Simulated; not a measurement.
Species: Am XIII. Configuration: [Hg] 6p3 (not the ground configuration). Method: Dirac Kohn-Sham, PBE, spin-unpolarised, spherical densities, finite nucleus; open shells are shared between the two j in proportion to 2j + 1; Fermi nuclear charge, rms radius 5.9048 fm; computed with a radial shooting solver on a logarithmic mesh with Libxc functionals.

Spin-orbit splittings of the eigenvalues, e(l+1/2) - e(l-1/2), with zeta = 2 splitting/(2l+1) and mean radii in bohr:

| shell | occ. | splitting (eV) | zeta (eV) | <r> j=l-1/2 | <r> j=l+1/2 |
|---|---|---|---|---|---|
| 2p | 6 | 4494 | 2996 | 0.04333 | 0.05398 |
| 3p | 6 | 1044 | 696.1 | 0.1314 | 0.1505 |
| 3d | 10 | 208.0 | 83.19 | 0.1295 | 0.1351 |
| 4p | 6 | 277.2 | 184.8 | 0.3013 | 0.3384 |
| 4d | 10 | 50.51 | 20.20 | 0.3337 | 0.3446 |
| 4f | 14 | 13.57 | 3.877 | 0.3303 | 0.3356 |
| 5p | 6 | 70.37 | 46.91 | 0.6419 | 0.7152 |
| 5d | 10 | 11.12 | 4.450 | 0.7774 | 0.8001 |
| 5f | 0 | 2.078 | 0.5936 | 0.9671 | 0.9789 |
| 6p | 3 | 19.31 | 12.87 | 1.286 | 1.408 |
| 6d | 0 | 3.051 | 1.220 | 1.592 | 1.626 |

Cost: the calculation behind this needed 0.15 s of wall time on one thread (processor not recorded).
